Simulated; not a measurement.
## Ligand exchange: InH2(CH3) + Cd(CH3)(SH) → InH2(SH) + Cd(CH3)2

Species: InH2(CH3), singlet; Cd(CH3)(SH), singlet; InH2(SH), singlet; Cd(CH3)2 (dimethylcadmium), singlet. The partners trade CH3 for SH: In–CH3 and Cd–SH bonds give way to In–SH and Cd–CH3.

Shapes, held fixed at every level: PBE0-D4/def2-TZVP. Programs: an electronic-structure code. Electronic energies: no zero-point or thermal term.

| level | kind | ΔE (kJ/mol) | less CCSD(T)/def2-TZVPP | core time (sum over the molecules) |
| --- | --- | --- | --- | --- |
| HF/def2-TZVPP | Hartree–Fock | +6.3 | +14.1 | – |
| SPW92/def2-TZVPP | LDA | -13.1 | -5.3 | 11 s |
| PBE-D4/def2-TZVPP | GGA | -9.5 | -1.7 | 20 s |
| B3LYP-D4/def2-TZVPP | global hybrid | -6.3 | +1.5 | 35 s |
| BHLYP-D4/def2-TZVPP | global hybrid | -2.1 | +5.7 | 24 s |
| B2PLYP/def2-TZVPP | double hybrid | -6.9 | +0.9 | 42 s |
| CCSD(T)/def2-TZVPP | coupled cluster or CI | -7.8 | 0.0 | 10 min |

The highest level, CCSD(T)/def2-TZVPP, gives ΔE = -7.8 kJ/mol; the levels span -13.1 to +6.3. They disagree on the sign: 1 of 7 are positive. The column of differences is taken from that level and isn't an error. No measured value is set beside it here. For atoms past krypton def2 sets carry core potentials with scalar relativity. Correlated rows may include outer-core shells of Cd, In, which these sets cover unevenly. Core time is wall time times threads, on shared x86 and Arm servers, and rough.

Timing: 25 timed runs behind this (inputs of 5 to 9 atoms) needed 0.65 s to 1.9 min of wall time each (median 2.9 s), on 2 to 4 threads (processor not recorded). Of these: PBE-D4/def2-TZVPP single point (4 runs), 1.3 to 3.3 s each; CCSD(T)/def2-TZVPP single point (4 runs), 9 s to 1.9 min each. This isn't a like-for-like benchmark. The program was a development build.
